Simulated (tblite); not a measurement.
Method: GFN2-xTB as coded in tblite; computed harmonic values from a numerical Hessian at the method's own geometry, unscaled. The method is semi-empirical: single wavenumbers can be off by several per cent or more. Modes of hydrogen on phosphorus and silicon can be 10 to 20 % off. One conformer each. Thermal functions are those of the rigid rotor and harmonic oscillator, without mixing of conformers.

Question: Order these by their ideal-gas entropy at 298.15 K and 1 bar, highest first (cal/(mol K)).
A. `C=CC[PH+]1CCC(=O)CC1`
B. `FC(F)(F)P([SiH3])C1CC1`
C. `F[C@@H]1CN([SiH3])C[C@H]1N[SiH3]`
D. `C#CC#CN(C)C`

Answer: C (110.2), B (109.0), A (108.0), D (91.4).

| SMILES | atoms | mass (u) | symmetry number | modes under 300 cm⁻¹ | ZPE (kcal/mol) | S translation (cal/(mol K)) | S rotation | S vibration | S | Cp |
| --- | --- | --- | --- | --- | --- | --- | --- | --- | --- | --- |
| F[C@@H]1CN([SiH3])C[C@H]1N[SiH3] | 22 | 164.06 | 1 | 8 | 101.9 | 41.2 | 30.5 | 38.5 | 110.2 | 46.9 |
| FC(F)(F)P([SiH3])C1CC1 | 17 | 172.01 | 1 | 9 | 68.4 | 41.4 | 30.1 | 37.5 | 109.0 | 43.4 |
| C=CC[PH+]1CCC(=O)CC1 | 24 | 157.08 | 1 | 8 | 123.8 | 41.1 | 30.3 | 36.6 | 108.0 | 45.3 |
| C#CC#CN(C)C | 14 | 93.06 | 1 | 7 | 67.5 | 39.5 | 27.8 | 24.0 | 91.4 | 32.3 |

Entropies and Cp are for 298.15 K and 1 bar.

Time and hardware: 3 of the runs behind this (GFN2-xTB harmonic vibrations; inputs of 14 to 22 atoms) took 0.29 to 1.1 s of wall time each, on one thread of Arm Neoverse V1 or Intel Xeon Platinum 8488C. The hosts were shared with other jobs, which can slow a run.
